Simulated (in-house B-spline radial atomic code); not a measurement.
**OEP/ALDAx excitations of U6+**

Method: OEP/ALDAx. Computed with an all-electron radial atomic-structure program (B-spline basis): linear response of the closed shell [Xe] 4f14 5d10 6s2 6p6 with the adiabatic LDA exchange kernel on the exchange-only optimised effective potential; scalar-relativistic (spin-free one-electron X2C), finite nucleus, no spin-orbit coupling, no double excitations, S, P, D and F terms only; shells from n = 4 respond. Only terms of natural parity with L up to 3 were computed.

Spin-orbit coupling is strong here, so these LS terms don't match observed levels.

Command:
```bash
python run_td.py task.json out
```
Settings (radii: box in bohr, nucleus in fm):
```
Z                        92
electrons                86
configuration            [Xe] 4f14 5d10 6s2 6p6
hamiltonian              x2c
method                   oep
box_radius               14.35
rms_radius               5.8571
intervals                100
```

Run time, properties included: 5.7 s on 1 thread of Arm Neoverse V2 (shared host).

The lowest states, in the order of their Tamm-Dancoff energies; the method's threshold (minus the highest occupied level) is 92.45 eV. Labels give the largest channel, * marks a mixed state, and oscillator strengths are full-response dipole values. Semilocal kernels can invert the small singlet-triplet splittings of Rydberg terms. Energies in eV:

| state | full response | Tamm-Dancoff | oscillator strength |
| --- | --- | --- | --- |
| 6p → 5f 3D | 13.934 | 14.001 | - |
| 6p → 5f 1D | 17.155 | 17.429 | - |
| 6p → 6d 3P | 27.982 | 28.048 | - |
| 6p → 6d 3F | 28.554 | 28.608 | - |
| 6p → 6d 1F | 30.32 | 30.36 | - |
| 6p → 6d 1P | 34.87 | 35.59 | 3.44 |
| 6p → 7s 3P | ? | ? | - |
| 6p → 7s 1P | 37.22 | 37.48 | 3.81 |
| 6s → 5f 3F | 41.75 | 41.78 | - |
| 6s → 5f 1F | 43.39 | 43.44 | - |
| 6p → 7p 3S | 44.92 | 44.94 | - |
| 6p → 7p 3D | 45.57 | 45.58 | - |
| 6p → 7p 1D | 46.01 | 46.02 | - |
| 6p → 7p 1S | 47.85 | 48.00 | - |
| 6p → 6f 3D | 53.68 | 53.70 | - |
| 6p → 6f 1D | ? | ? | - |

(1) Where does 6p → 6f 1D lie?

(2) Where does 6p → 7s 3P lie?

(3) How large is the singlet-triplet splitting of 6p → 5f (D terms) in Tamm-Dancoff?

(4) What polarisabilities and dispersion coefficient does the method give?

Answers

(1) At 54.44 eV in full response, 54.45 eV in Tamm-Dancoff.

(2) At 36.13 eV in full response, 36.14 eV in Tamm-Dancoff.

(3) 3.43 eV, from the unrounded values.

(4) Dipole 4.973 bohr³, quadrupole 15.88 bohr⁵, C6 29.78 hartree·bohr⁶ for two such species.
